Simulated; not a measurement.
Program: an electronic-structure code.

The input (input.yaml):

```yaml
crystal:
  periodic: [false, false, false]
  atoms:
    - { symbol: C, position_ang: [-0.116239, -1.074211, 1.935779] }
    - { symbol: B, position_ang: [0.381861, -0.467018, 0.590497] }
    - { symbol: C, position_ang: [1.384634, -0.193903, -0.461084] }
    - { symbol: C, position_ang: [0.143289, 0.324069, -0.64797] }
    - { symbol: C, position_ang: [-0.609662, 1.133605, -1.626903] }
    - { symbol: F, position_ang: [-1.914546, 1.350827, -1.235258] }
    - { symbol: H, position_ang: [0.649439, -1.659437, 2.46732] }
    - { symbol: H, position_ang: [-0.991326, -1.723377, 1.76119] }
    - { symbol: H, position_ang: [-0.46484, -0.270432, 2.607042] }
    - { symbol: H, position_ang: [2.345324, -0.212192, -0.983265] }
    - { symbol: H, position_ang: [-0.616091, 0.623673, -2.608542] }
    - { symbol: H, position_ang: [-0.114844, 2.113296, -1.764906] }
basis:
  gaussian: { orbitals: def2-SVP }
hamiltonian:
  xc: b3lyp
neb:
  order_check: false
  images: 1
  f_tol: 0.05
  max_iterations: 8
  climbing: false
  final_atoms:
    - { symbol: C, position_ang: [-0.43535577, -0.88085534, 1.78165673] }
    - { symbol: B, position_ang: [0.76251263, -0.75338052, 0.85483289] }
    - { symbol: C, position_ang: [3.19610008, -0.9846583, -0.06072175] }
    - { symbol: C, position_ang: [1.9540287, -0.74120416, 0.14807283] }
    - { symbol: C, position_ang: [-0.62443967, 1.2352078, -1.80167204] }
    - { symbol: F, position_ang: [-0.92384024, 0.63804775, -0.58466362] }
    - { symbol: H, position_ang: [-0.14962014, -1.46653637, 2.67121653] }
    - { symbol: H, position_ang: [-1.2727682, -1.386019, 1.27331395] }
    - { symbol: H, position_ang: [-0.78508341, 0.1132555, 2.10301983] }
    - { symbol: H, position_ang: [0.41897266, 1.00719189, -2.06891998] }
    - { symbol: H, position_ang: [-1.3050911, 0.83900591, -2.57264956] }
    - { symbol: H, position_ang: [-0.75841654, 2.32484483, -1.70958582] }
  initial_path: idpp
  optimiser: bfgs
```

Run as:

```bash
$ dft run input.yaml --threads 2 --pin off --max-ram 3072MiB --backend cpu --events-out ev --progress --plain --runs-dir out
```

Question: What does the program answer?

Answer: The program refused the input.

```
Error: YAML parse error: error: line 40 column 14: unknown variant `bfgs`, expected one of quadratic_models, fire, lbfgs
  --> <input>:40:14
   |
38 |     - { symbol: H, position_ang: [-0.75841654, 2.32484483, -1.70958582] }
39 |   initial_path: idpp
40 |   optimiser: bfgs
   |              ^ unknown variant `bfgs`, expected one of quadratic_models, fire, lbfgs
```

Time and hardware: the B3LYP/def2-SVP path search behind this (12 atoms in its input) lasted 0.02 s of wall time on 2 threads of Intel Xeon Platinum 8488C (Sapphire Rapids). The host was shared, so the time is rough. The program was a development build.
